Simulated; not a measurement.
C₆H₈AsCu⁺, that is Cu(AsH3)Ph with one electron fewer. Total charge 1; doublet. Geometry r2SCAN-D4/def2-SVP; atoms count from 1.

```xyz
16

Cu    0.801   -0.077   -0.821
As    2.557   -1.571   -0.820
H     2.704   -2.476   -2.010
H     2.628   -2.589    0.283
H     3.951   -1.016   -0.746
C    -0.620    1.273   -1.006
C    -1.529    0.209   -1.050
C    -1.983   -0.291    0.191
C    -1.531    0.277    1.390
C    -0.606    1.330    1.388
C    -0.129    1.857    0.167
H    -1.915   -0.188   -1.995
H    -2.706   -1.112    0.207
H    -1.909   -0.105    2.342
H    -0.263    1.765    2.331
H     0.552    2.714    0.149
```

**Question.** Estimate the Mulliken populations from the PBE0/def2-TZVP orbitals of the program.

**Answer.** 
```
atom  charge (e)  spin (α − β)  d electrons
 Cu1       -0.03          0.02         9.81
 As2        0.12          0.00            –
  H3        0.15          0.00            –
  H4        0.15          0.00            –
  H5        0.15          0.00            –
  C6        0.19          0.90            –
  C7       -0.20         -0.03            –
  C8       -0.07          0.06            –
  C9       -0.11         -0.03            –
 C10       -0.07          0.06            –
 C11       -0.20         -0.03            –
 H12        0.19          0.02            –
 H13        0.18          0.01            –
 H14        0.18          0.00            –
 H15        0.18          0.01            –
 H16        0.19          0.02            –
```
Mulliken values depend strongly on the basis.

**Question.** Where does the spin sit?

**Answer.** Summed by element: Cu 0.02, As 0.00, H 0.05, C 0.92, of 1 unpaired in all. Largest on single atoms: C6 0.90, C10 0.06, C8 0.06.

**Question.** And the Mayer bond orders between heavy atoms (over 0.3)?

**Answer.** Cu1–As2 0.88 (2.31 Å); Cu1–C6 0.46 (1.97 Å); C6–C7 1.28 (1.40 Å); C6–C11 1.28 (1.40 Å); C7–C8 1.32 (1.41 Å); C8–C9 1.43 (1.40 Å); C9–C10 1.43 (1.40 Å); C10–C11 1.32 (1.41 Å).
